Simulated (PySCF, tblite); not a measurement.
Isomers of C6H15ClSi2. Level: GFN2-xTB in tblite, geometry and Hessian alike; calculated harmonic values, unscaled, isolated species. Against measured fundamentals such values can be off by several per cent, at times by over 20. Modes of hydrogen on silicon can be 10 to 20 % off. One conformer each.

Electronic energies: PBE0/pcSseg-1 single points on the GFN2-xTB geometries (PySCF, gas phase).

```csv
SMILES,"electronic energy, lowest = 0 (kJ/mol)"
C=C(C)[Si@@H](Cl)CC[SiH2]C,0.0
CC(C)C/C=C(\Cl)[SiH2][SiH3],187.3
C=C[Si@H](Cl)[SiH2]C(C)(C)C,51.5
[SiH3]CC[SiH2][C@@H](Cl)C1CC1,216.3
```

Q: How do GFN2-xTB zero-point energies change the relative energies?

A: 
```tsv
SMILES	ZPE (kJ/mol)	of it from modes above 1550 cm⁻¹	electronic (kJ/mol)	with ZPE, lowest = 0 (kJ/mol)	lowest mode (cm⁻¹)	rings
C=C(C)[Si@@H](Cl)CC[SiH2]C	492.2	266.5	0.0	0.0	24	0
C=C[Si@H](Cl)[SiH2]C(C)(C)C	494.5	266.3	51.5	53.8	15i	0
CC(C)C/C=C(\Cl)[SiH2][SiH3]	483.2	256.5	187.3	178.4	16	0
[SiH3]CC[SiH2][C@@H](Cl)C1CC1	484.7	248.0	216.3	208.9	18	1
```

The zero-point energies span 11.3 kJ/mol, from `CC(C)C/C=C(\Cl)[SiH2][SiH3]` to `C=C[Si@H](Cl)[SiH2]C(C)(C)C`. Slightly imaginary modes are left out of the zero-point energy: `C=C[Si@H](Cl)[SiH2]C(C)(C)C` 14.9i cm⁻¹. The order is unchanged.

Q: And how do the electronic energies of GFN2-xTB itself compare?

A: `C=C(C)[Si@@H](Cl)CC[SiH2]C` 0.0; `C=C[Si@H](Cl)[SiH2]C(C)(C)C` 2.8; `CC(C)C/C=C(\Cl)[SiH2][SiH3]` 57.5; `[SiH3]CC[SiH2][C@@H](Cl)C1CC1` 82.5 kJ/mol, lowest = 0. Against the energies above, taken from the same isomer `C=C(C)[Si@@H](Cl)CC[SiH2]C`, the largest difference is 133.8 kJ/mol.

Wall time of the runs with 24 atoms in the input: PBE0/pcSseg-1 NMR shielding in PySCF (4 runs), 69 s to 2.9 min each. They ran on one thread of various Arm Neoverse and Intel Xeon processors. Each time covers all that its run computed. The hosts were shared, so the times are rough.
